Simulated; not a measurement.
Species: MnBr, net charge 0, septet state. SMILES: [Mn][Br]
Geometry from a B3LYP-D3(BJ)/def2-TZVP optimisation:
```xyz
2

Mn     0.0000     0.0000    -1.4063
Br     0.0000     0.0000     1.0045
```
Charge 0, spin multiplicity 7.

Unscaled harmonic wavenumbers (cm⁻¹) in rising order, each level at its own minimum reached from this structure; the order of modes can differ between levels, and a negative number is imaginary. B3LYP-D3(BJ)/def2-TZVP: 272.

HF/3-21G: 264. Zero-point energy 0.4 against 0.4 kcal/mol.

HF/LANL2DZ: 259. Zero-point energy 0.4 against 0.4 kcal/mol.
